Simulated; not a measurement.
Reactions of C$_{2}$H$_{7}$AlBF, SMILES `CB[CH](F)[AlH2]`.

Gas-phase electronic energies from the program, PBE0-D4/def2-TZVP geometries. CBS: MP2 limit from def2 TZ/QZ plus the TZ coupled-cluster correction, frozen cores. This one scheme is used for every species. Each species was taken in one conformer, which may not be the lowest. Close contacts that the SMILES don't draw, and that count in the energies: Al···F 1.96 Å in `F[CH](F)[AlH2]`; Cl···B 2.39 Å in `CBC(F)Cl`.

**Question.** Order these by ΔE at CCSD(T)/CBS, lowest first. (An estimate is asked.)
A. `CB[CH](F)[AlH2]` + `BS` → `BSBC` + `F[CH2][AlH2]`
B. `CB[CH](F)[AlH2]` + HCl → `CBC(F)Cl` + `[AlH3]`
C. `CB[CH](F)[AlH2]` + `[OH][AlH2]` → `[AlH2][O][AlH2]` + `CBCF`
D. `CB[CH](F)[AlH2]` → `C[BH][AlH2]` + `[CH]F`
E. `CB[CH](F)[AlH2]` + `O[SiH2]F` → `CBO[SiH2]F` + `F[CH2][AlH2]`
F. `CB[CH](F)[AlH2]` + `CBC` → `C[B](C)[AlH2]` + `CBCF`
G. `CB[CH](F)[AlH2]` + H₂ → `CB[CH2][AlH2]` + H–F
H. `CB[CH](F)[AlH2]` + H–F → `F[CH](F)[AlH2]` + `BC`

**Answer.** C (-156.6 kJ/mol), G (-147.7 kJ/mol), E (-102.9 kJ/mol), A (-35.6 kJ/mol), F (+46.4 kJ/mol), B (+57.2 kJ/mol), H (+99.5 kJ/mol), D (+446.1 kJ/mol).

Largest T1 diagnostic: 0.018, for `[CH]F`.

Wall times of runs on species here (2 to 12 atoms): PBE0-D4/def2-TZVP relaxation (21 runs), 0.15 to 56 s each on 2 to 4 threads; PBE0-D4/def2-TZVP vibrational analysis (18 runs), 0.15 s to 3.7 min each on 2 threads. They ran on various AMD EPYC, Arm Neoverse and Intel Xeon processors (where recorded). Some hosts were shared, and the program was a development build.
